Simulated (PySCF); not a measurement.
Isomers of C10H14, from PBE0-D3(BJ)/def2-SVP geometry optimisation, gas phase in PySCF 2.14.0. One conformer each, no zero-point energy, no frequencies.

Question: Which isomer lies lowest at this level?
A. `[CH3:1][CH2:2][c:3]1[cH:4][cH:5][cH:6][c:7]([CH2:8][CH3:9])[cH:10]1` with C1–C2–C3–C4 90°, C6–C7–C8–C9 91° (m-diethylbenzene): A = 2277, B = 825.9, C = 666.3 MHz, dipole 0.34 D
B. `[CH2:1]=[C:2]([CH3:3])[C:4]1=[CH:5][C@@H:6]2[C@H:7]([CH3:8])[C@@H:9]2[CH2:10]1` with C1–C2–C4–C5 179°: A = 2542, B = 897.4, C = 848.8 MHz, dipole 0.41 D
C. `[CH3:1]/[CH:2]=[CH:3]/[CH:4]=[CH:5]\[C:6]#[C:7][CH:8]([CH3:9])[CH3:10]` with C2–C3–C4–C5 180°: A = 2136, B = 513.6, C = 426.6 MHz, dipole 0.90 D
D. `[CH:1]#[C:2]/[C:3]1=[CH:4]\[CH2:5][CH2:6][CH2:7][CH2:8][CH2:9][CH2:10]1` with C3–C4–C5–C6 -88°, C4–C5–C6–C7 48°, C5–C6–C7–C8 -80°, C6–C7–C8–C9 113°: A = 1567, B = 1363, C = 1015 MHz, dipole 1.07 D

Answer: A. That is m-diethylbenzene, `c1(cccc(CC)c1)CC`, 40.8 kcal/mol below the next.

```json
{"SMILES": "CCc1cccc(CC)c1", "mapped SMILES": "[CH3:1][CH2:2][c:3]1[cH:4][cH:5][cH:6][c:7]([CH2:8][CH3:9])[cH:10]1", "E (Eh)": "-388.77997", "relative (kcal/mol)": "0.0", "relative (kJ/mol)": "0.0", "dipole (D)": "0.34"}
{"SMILES": "C=C(C)C1=C[C@@H]2[C@H](C)[C@@H]2C1", "mapped SMILES": "[CH2:1]=[C:2]([CH3:3])[C:4]1=[CH:5][C@@H:6]2[C@H:7]([CH3:8])[C@@H:9]2[CH2:10]1", "E (Eh)": "-388.71493", "relative (kcal/mol)": "40.8", "relative (kJ/mol)": "170.8", "dipole (D)": "0.41"}
{"SMILES": "C/C=C/C=C\\C#CC(C)C", "mapped SMILES": "[CH3:1]/[CH:2]=[CH:3]/[CH:4]=[CH:5]\\[C:6]#[C:7][CH:8]([CH3:9])[CH3:10]", "E (Eh)": "-388.66862", "relative (kcal/mol)": "69.9", "relative (kJ/mol)": "292.4", "dipole (D)": "0.90"}
{"SMILES": "C#C/C1=C\\CCCCCC1", "mapped SMILES": "[CH:1]#[C:2]/[C:3]1=[CH:4]\\[CH2:5][CH2:6][CH2:7][CH2:8][CH2:9][CH2:10]1", "E (Eh)": "-388.66572", "relative (kcal/mol)": "71.7", "relative (kJ/mol)": "300.0", "dipole (D)": "1.07"}
```

As drawn, the lowest has an aromatic ring, which the highest lacks; the highest has a C≡C bond and a C=C bond outside aromatic rings, which the lowest lacks.

Timing: 4 timed runs behind this (PBE0-D3(BJ)/def2-SVP geometry optimisation; inputs of 24 atoms) took 1.9 to 3.1 min of wall time each, on one thread of Arm Neoverse V2 or Intel Xeon 6975P-C (where recorded). Some hosts were shared, so the times are rough.
